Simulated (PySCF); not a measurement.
H2Zn (SMILES [ZnH2]), singlet, geometry from GFN2-xTB (such geometries of metal compounds can be far from the true shape).

The PySCF input:
```python
from pyscf import gto, scf, dft

mol = gto.M(
    atom='''
Zn    0.000000    0.000000    0.000000
H    -0.000000   -0.000000   -1.499257
H     0.000000    0.000000    1.499257
''',
    basis='3-21g',
    charge=0,
    spin=0,
    verbose=4,
)

mf = dft.RKS(mol)
mf.xc = 'wb97m_v'
mf.kernel()
mf.analyze()
```

**Question.** What does this run give for the dipole moment, HOMO energy, nuclear repulsion energy, total energy, number of basis functions?

**Answer.** 
| Item | Value |
|---|---|
| dipole moment | 0.00 D |
| HOMO energy | -10.10 eV |
| nuclear repulsion energy | 21.3541 Eh |
| total energy | -1771.548539 Ha |
| number of basis functions | 31 |
